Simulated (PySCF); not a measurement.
PySCF input (CCSD(T)/cc-pVDZ):

```python
from pyscf import gto, scf, mp, cc as ccmod

mol = gto.M(
    atom='''
    Si    1.35693360   -0.00146745   -0.04150920
    Si   -1.05179259    0.00113746    0.03217480
    H    -1.43164850    1.40291342   -0.25629229
    H    -1.38277417   -0.43938540    1.40653663
    H    -1.45755147   -0.95890811   -1.01956274
    ''',
    basis='cc-pvdz',
    charge=1,
    spin=0,
    verbose=4,
)

mf = scf.RHF(mol)
mf.conv_tol = 1e-10
mf.max_cycle = 100
mf.kernel()
mp2 = mp.MP2(mf, frozen=10).run()
cc = ccmod.CCSD(mf, frozen=10)
cc.max_cycle = 100
cc.kernel()
et = cc.ccsd_t()
print(f'E(CCSD(T)) = {cc.e_tot + et:.9f}')
```

End of the output:

```
Extra cycle  E= -579.261553347692  delta_E= -2.73e-12  |g|= 2.01e-07  |ddm|= 1.66e-06
converged SCF energy = -579.261553347692

******** <class 'pyscf.mp.mp2.RMP2'> ********
nocc = 5, nmo = 41
frozen orbitals 10
E(RMP2) = -579.415999125807  E_corr = -0.154445778114207
E(SCS-RMP2) = -579.430066987271  E_corr = -0.168513639578356
E_corr(same-spin) = -0.0194091855677213
E_corr(oppo-spin) = -0.135036592546485

******** <class 'pyscf.cc.ccsd.CCSD'> ********
CC2 = 0
CCSD nocc = 5, nmo = 41
frozen orbitals 10
max_cycle = 100
direct = 0
conv_tol = 1e-07
conv_tol_normt = 1e-05
diis_space = 6
diis_start_cycle = 0
diis_start_energy_diff = 1e+09
Init t2, MP2 energy = -579.415999124827  E_corr(MP2) -0.154445777134918
Init E_corr(CCSD) = -0.154445777134945
cycle = 1  E_corr(CCSD) = -0.185682494674819  dE = -0.0312367175  norm(t1,t2) = 0.0631874
cycle = 2  E_corr(CCSD) = -0.194654072433389  dE = -0.00897157776  norm(t1,t2) = 0.0276717
cycle = 3  E_corr(CCSD) = -0.200260322347382  dE = -0.00560624991  norm(t1,t2) = 0.014742
cycle = 4  E_corr(CCSD) = -0.200430238623941  dE = -0.000169916277  norm(t1,t2) = 0.00418595
cycle = 5  E_corr(CCSD) = -0.20014399441063  dE = 0.000286244213  norm(t1,t2) = 0.00224445
cycle = 6  E_corr(CCSD) = -0.20017413887784  dE = -3.01444672e-05  norm(t1,t2) = 0.000733956
cycle = 7  E_corr(CCSD) = -0.200185401230326  dE = -1.12623525e-05  norm(t1,t2) = 0.000215444
cycle = 8  E_corr(CCSD) = -0.200184988295751  dE = 4.12934575e-07  norm(t1,t2) = 7.65172e-05
cycle = 9  E_corr(CCSD) = -0.200184383698305  dE = 6.04597447e-07  norm(t1,t2) = 3.76902e-05
cycle = 10  E_corr(CCSD) = -0.200184137350834  dE = 2.46347471e-07  norm(t1,t2) = 1.40936e-05
cycle = 11  E_corr(CCSD) = -0.200183584371108  dE = 5.52979725e-07  norm(t1,t2) = 6.34931e-06
cycle = 12  E_corr(CCSD) = -0.200183369619978  dE = 2.1475113e-07  norm(t1,t2) = 2.08131e-06
cycle = 13  E_corr(CCSD) = -0.200183325386045  dE = 4.42339325e-08  norm(t1,t2) = 7.00242e-07
CCSD converged
E(CCSD) = -579.4617366730785  E_corr = -0.2001833253860455
CCSD(T) correction = -0.00502964016821717
E(CCSD(T)) = -579.466766313
```
